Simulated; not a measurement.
`[F][Mg-]1[O]C=CC=[O+]1` + H₂S → `[F][Mg][SH]` + `O=C/C=C\O` at 298.15 K and 1 bar (ligand exchange at a Mg–O bond).

Computed with an electronic-structure code on PBE0-D4/def2-TZVP structures; ΔE is electronic, products minus reactants. CCSD(T)/CBS is the MP2 limit (def2-TZVPP, def2-QZVPP) plus CCSD(T) − MP2 in def2-TZVPP, frozen cores. This one scheme is used for every species. For Mg outer-core shells are correlated without core-valence functions, which leaves a few kJ/mol of doubt a bond. One conformer a species, not always the lowest.

| species | CCSD(T)/CBS energy (Eh) | H − E (kJ/mol) | S (J/(mol·K)) |
| --- | --- | --- | --- |
| `[F][Mg-]1[O]C=CC=[O+]1` | -566.13969 | 179.5 | 349.1 |
| H₂S | -398.97279 | 49.9 | 205.7 |
| `[F][Mg][SH]` | -698.17668 | 42.9 | 290.8 |
| `O=C/C=C\O` | -266.88308 | 192.4 | 289.0 |

H − E and S are ideal-gas, rigid-rotor, harmonic terms from PBE0-D4/def2-TZVP, for one conformer and one mirror image of each species. 1 Eh = 2625.50 kJ/mol, R = 8.31446 J/(mol·K).

Task: By hand: ΔE, ΔH, ΔS and ΔG.

Result: ΔE = (-698.17668) + (-266.88308) − (-566.13969) − (-398.97279) = 0.05272 Eh = 138.4 kJ/mol. Δ(H − E) = 42.9 + 192.4 − 179.5 − 49.9 = 5.9, so ΔH = 144.3 kJ/mol. ΔS = 290.8 + 289.0 − 349.1 − 205.7 = 25.0 J/(mol·K). ΔG = 144.3 − 298.15 × (25.0)/1000 = 136.8 kJ/mol.

Task: By hand: the equilibrium constant, and the temperature at which ΔG would vanish if ΔH and ΔS stayed fixed.

Result: log₁₀ K = −ΔG/(RT ln 10) = -24.0. ΔG = 0 at ΔH/ΔS = 5772 K, far beyond where these terms or the molecules hold.

ΔH outweighs TΔS. A doubt of 5 kJ/mol in ΔE shifts log₁₀ K by 0.9 here. Other conformers and mirror images would add mixing entropy, several J/(mol·K) or more a flexible species. These are equilibria of isolated gas molecules and say nothing of rates. Largest T1 diagnostic: 0.018 (customary marks: 0.02 for closed shells, 0.045 for open ones).

Wall-clock times of runs on species here (3 to 10 atoms): PBE0-D4/def2-TZVPP single point (4 runs), 0.25 to 3.8 s each; PBE0-D4/def2-TZVP relaxation (4 runs), 0.6 to 33 s each; CCSD(T)/def2-QZVPP single point (2 runs), 8 to 19 s each; CCSD(T)/def2-TZVPP single point (4 runs), 0.3 s to 7.3 min each; MP2/def2-QZVPP single point (2 runs), 17 to 31 s each; PBE0-D4/def2-TZVP vibrational analysis (4 runs), 2.9 s to 3.1 min each. They ran on 2 to 4 threads of Arm Neoverse V2 (where recorded). Some hosts were shared, and the program was a development build.
